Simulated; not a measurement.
Consider the ligand exchange at the Si–N bond: `C=N[SiH2]S` + `BO` → `BO[SiH2]S` + `C=N`.

Isolated molecules relaxed with PBE0-D4/def2-TZVP; ΔE leaves out vibrations. CCSD(T)/CBS adds triple-zeta CCSD(T) − MP2 to the extrapolated MP2 energy (def2 sets, frozen cores). This one scheme is used for every species. DFT in def2-TZVPP. Each species was taken in one conformer, which may not be the lowest.

`C=N[SiH2]S`:

Cartesian coordinates in Å:
```
C 0.757 -0.102 -1.632
N 0.603 -0.519 -0.455
Si -0.724 -0.071 0.576
S -0.003 1.008 2.262
H 0.067 0.590 -2.140
H 1.622 -0.423 -2.223
H -1.387 -1.332 0.981
H -1.692 0.854 -0.078
H 0.758 -0.006 2.708
```

`BO`:

Cartesian coordinates in Å:
```
B -0.286 0.098 -0.293
O 0.661 0.337 0.636
H -0.759 1.051 -0.839
H -0.625 -1.027 -0.547
H 1.008 -0.460 1.044
```

`BO[SiH2]S`:

Cartesian coordinates in Å:
```
B 0.100 1.804 0.409
O 0.585 0.633 -0.053
Si 0.112 -0.929 0.223
S -1.119 -1.673 -1.337
H -0.808 1.810 1.199
H 0.606 2.817 0.016
H 1.360 -1.714 0.327
H -0.717 -1.006 1.448
H -0.120 -1.742 -2.233
```

`C=N`:

Cartesian coordinates in Å:
```
C 0.386 0.057 -0.013
N -0.790 0.260 -0.418
H 0.658 -0.610 0.814
H 1.210 0.572 -0.510
H -1.463 -0.279 0.128
```

CCSD(T)/CBS gives -12.1 kcal/mol.

**Question.** Another level gave -12.2 kcal/mol. Which?
A. LDA (SPW92)/def2-TZVPP
B. HF/def2-TZVPP
C. PBE0/def2-TZVPP
D. SCS-MP2/def2-TZVPP

**Answer.** D. SCS-MP2/def2-TZVPP -12.2, HF/def2-TZVPP -14.3, PBE0 -10.6, LDA (SPW92) -9.2 kcal/mol.

Largest T1 diagnostic among the species: 0.014.

At CCSD(T), def2-SVP lies +1.2 kcal/mol from the extrapolated value and def2-TZVPP −0.1 kcal/mol. From BLYP to BHLYP (50 % exact exchange), in def2-TZVPP and without D4, ΔE moves by −1.7 kcal/mol.

CCSD(T)/CBS has its own doubt, a few kJ/mol and more with outer-core shells, so smaller differences from it don't rank the levels.

Wall times of runs on species here (5 to 9 atoms): CCSD(T)/def2-SVP single point (4 runs), 0.3 to 3.7 s each; PBE0-D4/def2-TZVPP single point (4 runs), 0.65 to 4.5 s each; PBE0-D4/def2-TZVP relaxation (4 runs), 3.9 to 58 s each; CCSD(T)/def2-TZVPP single point (4 runs), 2.5 to 72 s each; PBE0-D4/def2-TZVP vibrational analysis (4 runs), 11 s to 2.5 min each. They ran on 2 threads of Intel Xeon Platinum 8175M or Intel Xeon Platinum 8488C (where recorded). Some hosts were shared with other jobs. The program was a development build.
